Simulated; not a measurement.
The gradient vanishes at this geometry of [WO2F]+.

```xyz
4

W      0.0249     0.0000     0.0000
O     -0.9471     0.0000     1.3610
O     -0.9471     0.0000    -1.3610
F      1.8694     0.0000     0.0000
```
Charge +1, spin multiplicity 1.

Is this stationary point a minimum or a saddle point for PBE0-D3(BJ)/def2-TZVP with def2 ECPs, restricted? Give the evidence from the Hessian.

First-order saddle, 220i cm⁻¹. Vibrational wavenumbers (cm⁻¹): 220i, 200, 356, 750, 1060, 1105. The lowest imaginary mode moves mainly O2, O3, F4. Stepping along it and relaxing lowers the energy by 18.5 kcal/mol: the bonds are kept, in a shape that is pyramidal, angles summing to 315° (that point against this one: sorted bond angles differing by up to 20°), and the point group is then Cs (minimum). The finite-difference Hessian keeps the D3 coordination weights fixed. Spin–orbit coupling is left out, which matters for heavy atoms.
